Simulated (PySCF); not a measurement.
Computed structure and properties of Tl(CCH)3

System: Tl(CCH)3 (singlet); start: template (D3h). Method: PySCF 2.14.0, RKS BP86, Tl def2-SVP with ECP60, C def2-SVP, H def2-SVP; non-relativistic Hamiltonian with scalar-relativistic core potentials where named; density fitting; no spin-orbit coupling.

Input of the relaxation:

```python
mol = gto.M(atom='''
Tl     0.00000    -0.00000    -0.00000
C      2.18550    -0.00002    -0.00000
C      3.40547    -0.00002    -0.00000
H      4.47550    -0.00003    -0.00000
C     -1.09274     1.89271    -0.00000
C     -1.70272     2.94924    -0.00000
H     -2.23772     3.87591    -0.00000
C     -1.09276    -1.89269     0.00000
C     -1.70276    -2.94921     0.00000
H     -2.23778    -3.87588     0.00000''',
    basis={'Tl': 'def2-SVP', 'C': 'def2-SVP', 'H': 'def2-SVP'},
    ecp={'Tl': 'def2-SVP'},
    charge=0, spin=0)
mf = dft.RKS(mol, xc='B88,P86')
mf.grids.atom_grid = (50, 194)
mf = mf.density_fit()  # fitting sets: Tl def2-universal-JKFIT, C def2-universal-JKFIT, H def2-universal-JKFIT
mf.conv_tol = 1e-08; mf.max_cycle = 55
mf.kernel(dm0)  # dm0: converged density of the start geometry
# quasi-Newton relaxation in Cartesian coordinates to a largest gradient under 0.00045 Eh/bohr, steps kept in the point group
```

Run from Python with OMP_NUM_THREADS=2; the lines above give its settings. Where DIIS fails, smearing, a level shift and second-order steps follow.
It took 30 s on 2 threads of AMD EPYC 9B14 (Zen 4), on a shared host, from the converged density of the start.

Course of the relaxation:

| step | energy above end (eV) | largest force component within the symmetry (eV/Å) |
| --- | --- | --- |
| 0 | 0.0793 | 1.632 |
| 1 | 0.0221 | 0.959 |
| 2 | 0.0011 | 0.144 |
| 3 | 0.0000 | 0.015 |
| 4 | 0.0000 | 0.001 |

Relaxed geometry (D3h):

```xyz
10

Tl    0.0000    0.0000    0.0000
C     2.1339    0.0000    0.0000
C     3.3641    0.0000    0.0000
H     4.4477    0.0000    0.0000
C    -1.0669    1.8480    0.0000
C    -1.6821    2.9134    0.0000
H    -2.2238    3.8518    0.0000
C    -1.0670   -1.8480    0.0000
C    -1.6821   -2.9134    0.0000
H    -2.2239   -3.8518    0.0000
```

```csv
contact,Å
Tl1–C2 (CCH),2.134
Tl1–C5 (CCH),2.134
Tl1–C8 (CCH),2.134
```

On the finer grid (75, 302):

| Property | Result |
| --- | --- |
| HOMO | -6.91 eV |
| LUMO | -2.97 eV |
| Dipole about the centre of mass | 0.00 D |
| Set of Mulliken populations of Tl1 outside the core potential | s 3.18, p 7.45, d 10.08 |
| D3(BJ) dispersion energy (not in the energies) | -0.416 eV |

| atom | Mulliken (e) | Löwdin (e) | spin (e) |
| --- | --- | --- | --- |
| Tl1 | 0.29 | 0.44 | 0.00 |
| C2 | 0.14 | -0.16 | 0.00 |
| C3 | -0.27 | -0.04 | 0.00 |
| H4 | 0.04 | 0.05 | 0.00 |
| C5 | 0.14 | -0.16 | 0.00 |
| C6 | -0.27 | -0.04 | 0.00 |
| H7 | 0.04 | 0.05 | 0.00 |
| C8 | 0.14 | -0.16 | 0.00 |
| C9 | -0.27 | -0.04 | 0.00 |
| H10 | 0.04 | 0.05 | 0.00 |

On the grid (50, 194), as all that follows. Harmonic modes: a minimum within the noise of the softest modes; lowest 55 cm⁻¹ (negative: unstable), highest 3376 cm⁻¹, zero-point energy 1.426 eV.

Taking off one CCH (charge -1, singlet; the rest: singlet) in vacuum, both parts rigid, costs 9.44 eV; the small basis without counterpoise inflates it. Most of it is the attraction of opposite charges; other ways to part are cheaper, and one spin state was tried for the rest.

Rigid scan of CCH along the line from its metal:

distance to C2 (Å), energy (eV) and a bar:
```
     1.83      0.931 #########
     1.93      0.353 ###
     2.03      0.075 #
     2.13      0.000 
     2.23      0.060 #
     2.33      0.209 ##
     2.53      0.653 ######
     2.83      1.431 #############
     3.23      2.366 ######################
     3.73      3.206 ##############################
```

One start shape was tried, so this needn't be the lowest isomer.
